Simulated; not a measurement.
Relaxation of mu-SMe-B2H5 (CH8B2S) with RKS B3LYP-D4/def2-SVP.

```sh
$ dft run in.yaml --threads 4 --pin off --events-out ev --progress --plain --max-ram 3916MiB
```

```yaml
crystal:
  periodic: [false, false, false]
  atoms:
    - {symbol: B, position_ang: [0.353960, 0.606180, 1.243740]}
    - {symbol: S, position_ang: [-1.086000, 0.057790, 0.130580]}
    - {symbol: C, position_ang: [-0.540800, -1.586800, -0.469210]}
    - {symbol: B, position_ang: [0.163410, 1.237780, -0.685620]}
    - {symbol: H, position_ang: [0.997360, 1.346720, 0.342330]}
    - {symbol: H, position_ang: [1.051770, -0.294020, 1.532580]}
    - {symbol: H, position_ang: [-0.021690, 1.329680, 2.088670]}
    - {symbol: H, position_ang: [-0.897040, -2.335330, 0.231120]}
    - {symbol: H, position_ang: [0.540380, -1.619010, -0.537450]}
    - {symbol: H, position_ang: [-0.985850, -1.753290, -1.444890]}
    - {symbol: H, position_ang: [-0.316730, 2.294080, -0.865840]}
    - {symbol: H, position_ang: [0.741240, 0.716200, -1.565990]}
basis:
  gaussian: {orbitals: def2-SVP}
hamiltonian: {xc: {name: B3LYP}, dispersion: d4}
scf: {omitted_lower_state_checks: [starts]}
output: {orbitals: {seedname: orbitals}}
relax: {f_tol: 0.02, max_steps: 100}
```

It took 11 s on 4 threads of Intel Xeon on a shared host.

Positions (Å) and forces (eV/Å) at steps 1, 2, 3, 4, 6 of 6:

```xyz
12
step=1 energy=-13351.5882 eV
B     0.354    0.606    1.244   -0.382    0.048   -0.582
S    -1.086    0.058    0.131   -0.588   -0.537   -0.123
C    -0.541   -1.587   -0.469   -0.204    0.359    0.135
B     0.163    1.238   -0.686   -0.295   -0.336    0.544
H     0.997    1.347    0.342    0.538    0.265    0.051
H     1.052   -0.294    1.533    0.592   -0.465   -0.007
H    -0.022    1.330    2.089   -0.153    0.647    0.382
H    -0.897   -2.335    0.231   -0.143   -0.316    0.298
H     0.540   -1.619   -0.537    0.436    0.012   -0.023
H    -0.986   -1.753   -1.445   -0.182   -0.071   -0.408
H    -0.317    2.294   -0.866   -0.175    0.738    0.104
H     0.741    0.716   -1.566    0.557   -0.345   -0.372
12
step=2 energy=-13351.6990 eV
B     0.328    0.615    1.223    0.150    0.147   -0.137
S    -1.120    0.016    0.120   -0.158   -0.079   -0.021
C    -0.565   -1.624   -0.480    0.016    0.136    0.049
B     0.144    1.231   -0.659    0.159    0.042    0.154
H     1.014    1.364    0.348    0.033   -0.043   -0.003
H     1.106   -0.254    1.493    0.047   -0.145    0.040
H    -0.019    1.410    2.048   -0.134    0.042    0.111
H    -0.911   -2.383    0.229   -0.040   -0.067    0.078
H     0.526   -1.640   -0.551    0.095   -0.024   -0.015
H    -1.013   -1.799   -1.464   -0.053   -0.009   -0.098
H    -0.298    2.336   -0.788   -0.146    0.089   -0.037
H     0.808    0.728   -1.520    0.029   -0.090   -0.119
12
step=3 energy=-13351.7068 eV
B     0.337    0.620    1.221    0.050    0.052    0.037
S    -1.116    0.022    0.120   -0.066   -0.081   -0.027
C    -0.562   -1.619   -0.479   -0.013    0.038    0.014
B     0.154    1.235   -0.656    0.033    0.059   -0.013
H     1.030    1.365    0.348    0.006   -0.023    0.001
H     1.102   -0.267    1.498   -0.010    0.008   -0.005
H    -0.038    1.402    2.055    0.002   -0.009   -0.018
H    -0.909   -2.377    0.236   -0.001   -0.014    0.006
H     0.531   -1.640   -0.556    0.006   -0.007   -0.004
H    -1.017   -1.794   -1.462   -0.005   -0.010   -0.012
H    -0.316    2.334   -0.795    0.004   -0.016    0.009
H     0.805    0.721   -1.530   -0.008    0.004    0.010
12
step=4 energy=-13351.7073 eV
B     0.338    0.623    1.221    0.023    0.019    0.022
S    -1.116    0.019    0.118   -0.033   -0.033   -0.014
C    -0.563   -1.622   -0.480    0.000    0.021    0.008
B     0.156    1.237   -0.655    0.013    0.025   -0.013
H     1.034    1.364    0.348    0.000   -0.022   -0.001
H     1.101   -0.265    1.501   -0.005    0.007   -0.001
H    -0.041    1.406    2.053    0.001   -0.006   -0.012
H    -0.908   -2.379    0.237    0.003    0.000   -0.002
H     0.530   -1.644   -0.560   -0.002   -0.004   -0.002
H    -1.021   -1.799   -1.462    0.001   -0.002    0.003
H    -0.316    2.335   -0.790    0.002   -0.011    0.006
H     0.806    0.725   -1.529   -0.003    0.006    0.006
12
step=6 energy=-13351.7077 eV
B     0.333    0.624    1.221    0.011   -0.013   -0.002
S    -1.119    0.019    0.113   -0.008    0.004   -0.001
C    -0.561   -1.621   -0.481    0.008    0.000    0.000
B     0.157    1.239   -0.654    0.011   -0.010   -0.005
H     1.047    1.339    0.342   -0.004    0.004    0.000
H     1.088   -0.267    1.514   -0.006    0.005    0.000
H    -0.046    1.416    2.042    0.000    0.004    0.002
H    -0.891   -2.377    0.244    0.000   -0.003    0.004
H     0.531   -1.637   -0.574   -0.001   -0.001   -0.001
H    -1.029   -1.808   -1.456   -0.002   -0.001   -0.004
H    -0.311    2.339   -0.775   -0.001    0.007    0.001
H     0.800    0.733   -1.537   -0.006    0.003    0.005
```
